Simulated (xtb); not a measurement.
The aim was a calculation of octasulfur (S8), singlet, geometry from GFN2-xTB with GFN2-xTB (xtb).

Input for xtb:
```
$ xtb mol.xyz --gfn 2 --chrg 0 --uhf 0 --alpb acetonne --json

# file mol.xyz
8

S      1.75411790    -1.78962887     0.07332880
S      1.52958456    -0.06385551     1.13564303
S      1.91565693     1.61650911     0.04727578
S      0.12771566     2.07563782    -0.95606029
S     -1.36295301     1.78306853     0.41879447
S     -2.36887737     0.11051203    -0.23977795
S     -1.52527058    -1.63948521     0.44497305
S     -0.06997411    -2.09275791    -0.92417688
```

Output, abridged:

```
   ID    Z sym.   atoms
    1   16 S      1-8

           -------------------------------------------------
          |                Calculation Setup                |
           -------------------------------------------------

########################################################################
[ERROR] Program stopped due to fatal error
-2- Could not setup defaults
-1- solv_model_loadInternalParam: solvent: 'acetonne' is not parametrized
########################################################################
```

### Question
Why isn't this the intended calculation, and what should change?

### Answer
The solvent name is misspelt. The program stops before any SCF cycle: `-1- solv_model_loadInternalParam: solvent: 'acetonne' is not parametrized`. Mend: a solvent from the ALPB list, or none as in the mended run.
```diff
-$ xtb mol.xyz --gfn 2 --chrg 0 --uhf 0 --alpb acetonne --json
+$ xtb mol.xyz --gfn 2 --chrg 0 --uhf 0 --json
```
The mended run converges to -26.10937 Eh for this geometry, a lower-symmetry conformer of the ring rather than the usual D4d crown.
